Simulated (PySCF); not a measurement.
Values are calculated unless marked as measured or tabulated.
**GeBH6N2O3**

The system: GeBH6N2O3, a small molecule (built as: Ge site whose three back bonds go to OB(OH)2, NH2, NH2); neutral, doublet. The structure, one conformer, was relaxed in the gas phase by PBE0-D3(BJ)/def2-SVP. No frequency run checks that it is a minimum.

SMILES: [NH2][Ge]([NH2])[O]B(O)O

```
atom   x (Å)   y (Å)   z (Å)
 Ge1  -0.921   0.430  -0.731
  O2   0.471   0.746   0.388
  B3   1.632   0.044   0.354
  O4   2.615   0.255   1.281
  O5   1.848  -0.896  -0.625
  N6  -1.134  -1.402  -0.648
  N7  -2.315   1.223   0.179
  H8   2.346   0.928   1.912
  H9   2.709  -1.311  -0.523
 H10  -2.003  -1.742  -1.056
 H11  -0.343  -1.886  -1.073
 H12  -2.927   1.796  -0.397
 H13  -1.967   1.797   0.946
```

EPR values by unrestricted B3LYP, IGLO-III on B N O, def2-TZVP-core on Ge, pcH-1 on H (-core: s and p functions uncontracted, three tight s functions added).

Task: Predict g and the largest hyperfine couplings. Where does the spin sit?

Result: g = 1.9943, 2.0026, 2.0050. The spin sits on Ge1 (60 %, bonded to 2 N + 1 O) by Mulliken populations.
| atom | isotope | isotropic (MHz) | dipolar, principal values (MHz) |
| --- | --- | --- | --- |
| Ge1 | 73Ge | -307.4 | -42.6, 20.1, 22.5 |
| O2 | 17O | -25.2 | -22.2, 10.9, 11.3 |
| N6 | 14N | 9.9 | -12.0, -12.0, 24.0 |
| H10 | 1H | -16.0 | -14.8, -3.4, 18.2 |
| H11 | 1H | -15.7 | -14.8, -3.5, 18.2 |
| N7 | 14N | 12.6 | -8.8, -8.6, 17.4 |

Task: How do the isotropic couplings move with BHandHLYP?

Result: Ge1 -307.4 to -328.9 MHz, O2 -25.2 to -28.8 MHz, N6 9.9 to 12.5 MHz, H10 -16.0 to -18.6 MHz.

Hyperfine couplings lack scalar relativity, which matters from Cu on.

The 2 runs behind this took 9.1 min in all, one thread each of Arm Neoverse V1 on a shared host, launched as `OMP_NUM_THREADS=1 python cluster_run.py task.json out`.
